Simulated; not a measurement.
Species: the gadolinium ion Gd12+. Configuration: [Kr] 4d10 4f4 5s2. Calculated with a radial shooting solver on a logarithmic mesh with Libxc functionals: scalar-relativistic Kohn-Sham, PBE, spin-unpolarised, spherical densities, point nucleus.

Normalised radial functions P(r) = r R(r), r in bohr:

r               5s      4f       5p
0.0009054   0.0493  0.0000   0.0011
0.001198    0.0619  0.0000   0.0018
0.001598    0.0776  0.0000   0.0029
0.002114    0.0957  0.0000   0.0047
0.00282     0.1172  0.0000   0.0077
0.003761    0.1409  0.0000   0.0126
0.004976    0.1643  0.0000   0.0201
0.006637    0.1854  0.0000   0.0323
0.008781    0.1977  0.0000   0.0506
0.01171     0.1937  0.0001   0.0785
0.0155      0.1634  0.0002   0.1170
0.02067     0.0950  0.0005   0.1687
0.02735    -0.0117  0.0014   0.2267
0.03648    -0.1500  0.0039   0.2802
0.04865    -0.2751  0.0104   0.2983
0.06437    -0.3135  0.0254   0.2426
0.08585    -0.1927  0.0601   0.0775
0.1136      0.0843  0.1292  -0.1684
0.1515      0.3856  0.2604  -0.3913
0.2005      0.4296  0.4647  -0.3914
0.2674      0.0520  0.7451  -0.0540
0.3538     -0.4896  1.0270   0.4292
0.4718     -0.6357  1.2167   0.6257
0.6293     -0.0475  1.1975   0.1919
0.8327      0.7884  0.9685  -0.5818
1.111       1.1477  0.6121  -1.0776
1.469       0.8201  0.2869  -0.9160
1.96        0.3074  0.0845  -0.4186
2.593       0.0573  0.0141  -0.0985
3.459       0.0040  0.0010  -0.0092
4.576       0.0001  0.0000  -0.0003
6.104       0.0000  0.0000  0.0000

5s: eigenvalue -233.27 eV, 4 radial nodes at r = 0.0266, 0.105, 0.275, 0.639 bohr, <r> = 1.14 bohr, 90 % of the charge inside 1.60 bohr. 4f: eigenvalue -218.79 eV, 0 radial nodes, <r> = 0.682 bohr, 90 % of the charge inside 1.08 bohr. 5p (empty): eigenvalue -202.72 eV, 3 radial nodes at r = 0.0944, 0.276, 0.677 bohr, <r> = 1.24 bohr, 90 % of the charge inside 1.74 bohr.

Time and hardware: the calculation behind this needed 0.14 s (wall time) on one thread (processor not recorded).
